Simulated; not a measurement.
All-electron atom: the protactinium ion Pa+ in [Rn] 5f2 7s2. Method: scalar-relativistic Kohn-Sham, r2SCAN, spin-polarised, spherical densities, finite nucleus; open shells are filled with parallel spins first (spin-orbit coupling, left out, can overturn this in heavy ions); meta-GGA in the generalised Kohn-Sham scheme; Fermi nuclear charge, rms radius 5.6995 fm; computed with a radial shooting solver on a logarithmic mesh with Libxc functionals.

X-ray form factor f0, the Fourier transform of the density (f0(0) = 90):

sin(theta)/lambda (1/angstrom)  f0 (electrons)
0.05                                    88.506
0.1                                     84.875
0.15                                    80.512
0.2                                     76.113
0.25                                    71.862
0.3                                     67.846
0.4                                     60.745
0.5                                     54.797
0.6                                     49.676
0.8                                     41.282
1                                       34.880
1.25                                    28.710
1.5                                     23.827
2                                       17.314

Run time: the run behind this took 0.3 s of wall time on one thread (processor not recorded).
